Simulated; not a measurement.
Reactions of `[SiH3]O[SiH2]BS`.

Calculated with an electronic-structure code (gas phase, PBE0-D4/def2-TZVP geometries, no zero-point term in ΔE). CCSD(T)/CBS is the MP2 limit (def2-TZVPP, def2-QZVPP) plus CCSD(T) − MP2 in def2-TZVPP, frozen cores. This one scheme is used for every species. DFT in def2-TZVPP. For Se outer-core shells are correlated without core-valence functions, which leaves a few kJ/mol of doubt a bond. Scalar relativity is left out up to krypton. One conformer a species, not always the lowest.

```
                                                         reaction  CCSD/CBS(def2) (eV)  PBE-D4 (eV)  CCSD(T)/CBS(def2) (eV)
            `[SiH3]O[SiH2]BS` + `C=N` → `C=N[SiH2]O[SiH3]` + `BS`                -0.64        -0.48                   -0.62
                            `[SiH3]O[SiH2]BS` → `BO[SiH2]S[SiH3]`                -0.73        -0.70                   -0.74
  `[SiH3]O[SiH2]BS` + `C[SiH2]F` → `C[SiH2]BS` + `F[SiH2]O[SiH3]`                -0.14        -0.10                   -0.13
`[SiH3]O[SiH2]BS` + `FCC[SiH3]` → `[SiH3]CBS` + `FC[SiH2]O[SiH3]`                -0.46        -0.40                   -0.45
                        `[SiH3]O[SiH2]BS` → `BS` + `[SiH]O[SiH3]`                 1.90         1.97                    1.93
    `[SiH3]O[SiH2]BS` + `N[SiH3]` → `[SiH3]NBS` + `[SiH3]O[SiH3]`                -1.25        -1.10                   -1.23
           `[SiH3]O[SiH2]BS` + H₂Se → `SB[SiH2][SeH]` + `O[SiH3]`                 0.48         0.33                    0.45
```

Largest T1 diagnostic: 0.015, for `BS`.

Wall-clock times of runs on species here (3 to 12 atoms): PBE-D4/def2-TZVPP single point (18 runs), 0.65 to 4.2 s each; CCSD(T)/def2-QZVPP single point (4 runs), 7.5 to 49 s each; MP2/def2-QZVPP single point (14 runs), 4.3 to 35 s each; PBE0-D4/def2-TZVP vibrational analysis (16 runs), 4.5 s to 3.5 min each. They ran on 2 to 4 threads of various AMD EPYC, Arm Neoverse and Intel Xeon processors (where recorded). Some hosts were shared, and the program was a development build.
